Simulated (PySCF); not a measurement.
All values below come from TPSSh-D3(BJ)/def2-TZVP // BP86-D3(BJ)/def2-SVP (PySCF). Isolated molecules, 0 K electronic values unless said otherwise. One relaxed conformer stands for a flexible species; it need not be the lowest. 

Reference species: [Mo(NH2)4(CH3)2] (neutral, multiplicity 1).

```json
{
 "LUMO": "-2.36 eV",
 "coordination_number": "6",
 "mean_distance_from_the_central_atom_to_its_bonded_neighbours": "2.060 Å",
 "HOMO–LUMO gap": "3.24 eV"
}
```

Changed species: [Mo(NH2)3(CH3)3] (3 of 6 NH2 replaced by CH3; the reference has 2 of 6 NH2 replaced by CH3).

Question: Predict the effect on the LUMO, coordination number, mean distance from the central atom to its bonded neighbours and HOMO–LUMO gap.

Answer: the LUMO falls by 0.42 eV, to -2.78 eV; the coordination number stays essentially unchanged; the mean distance from the central atom to its bonded neighbours rises by 0.029 Å, to 2.089 Å; the HOMO–LUMO gap falls by 0.02 eV, to 3.22 eV.
